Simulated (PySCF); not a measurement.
This PySCF input asks for the NMR shieldings of C5H16AsBO; the geometry comes from GFN2-xTB.

```python
import basis_set_exchange as bse
import numpy as np
from pyscf import gto, dft
from pyscf.prop import nmr

atoms = """
C     2.495187   -1.200568    0.057609
O     1.232841   -0.578446    0.092475
B     0.214818   -0.952125   -0.676908
As    1.669151    1.588970    1.947730
C    -1.183758   -0.174389   -0.528169
C    -0.992489    1.317354   -0.839698
C    -1.699805   -0.304098    0.912805
C    -2.250827   -0.732071   -1.479538
H     2.562629   -1.922890   -0.759500
H     2.663889   -1.712584    1.007978
H     3.261081   -0.431828   -0.068211
H     0.347825   -1.838865   -1.449878
H     2.821601    0.757957    2.406314
H     2.251615    2.745789    2.717497
H     2.464347    2.018394    0.759524
H    -1.935010    1.851178   -0.727722
H    -0.261452    1.754209   -0.159224
H    -0.640426    1.453169   -1.860354
H    -1.876838   -1.348159    1.162908
H    -2.635218    0.240480    1.031195
H    -0.968908    0.100754    1.611653
H    -3.184034   -0.181891   -1.370134
H    -2.444577   -1.780815   -1.267579
H    -1.923378   -0.649763   -2.513218
"""
names = dict.fromkeys(["C", "O", "B", "As", "H"], "pcSseg-1")
basis = {el: gto.basis.parse(bse.get_basis(n, elements=[el], fmt="nwchem")) for el, n in names.items()}
mol = gto.M(atom=atoms, basis=basis, charge=0, verbose=0)
mf = dft.RKS(mol, xc="PBE0")
mf.grids.level = 2
mf.grids.alignment = dft.numint.BLKSIZE   # the property module wants whole blocks of grid points
mf.conv_tol = 1e-9
mf.kernel()

calc = nmr.RKS(mf)   # GIAO
C = mf.mo_coeff
Co = C[:, mf.mo_occ > 0]
resp = mf.gen_response(singlet=True, hermi=2)
def vind(x):   # induced exchange potential for any number of trial vectors
    d = np.einsum("pi,xij,qj->xpq", C, 2 * x.reshape(-1, C.shape[1], Co.shape[1]), Co, optimize=True)
    return np.einsum("xpq,pi,qj->xij", resp(d - d.transpose(0, 2, 1)), C, Co, optimize=True).ravel()
mo1, _ = nmr.rhf.solve_mo1(calc, with_cphf=vind)
sigma = calc.kernel(mo1)
for i, s in enumerate(sigma):   # ppm
    print("%2d %-2s %9.2f" % (i, mol.atom_pure_symbol(i), np.trace(s) / 3))
```

**Question.** What are the results?

**Answer.** 
```
 0 C     122.88
 1 O     145.67
 2 B      48.20
 3 As   1962.74
 4 C     161.27
 5 C     158.24
 6 C     159.08
 7 C     155.57
 8 H      27.68
 9 H      27.58
10 H      27.61
11 H      26.33
12 H      29.58
13 H      29.57
14 H      29.69
15 H      31.12
16 H      29.86
17 H      30.88
18 H      30.91
19 H      31.13
20 H      29.64
21 H      31.11
22 H      30.55
23 H      30.53
```

These numbers come from an equivalent density-fitted implementation of the same equations, which agrees with the script to about 0.01 ppm for H and up to a few tenths of a ppm for heavy atoms, so last digits may differ.

Relativistic effects, spin–orbit coupling among them, are left out; they matter for As and for the light atoms bonded to it.

Size and cost of the density-fitted run: 240 basis functions, 47 s wall time on 1 thread of an Arm Neoverse V2, shared host; peak memory 1.2 GiB.
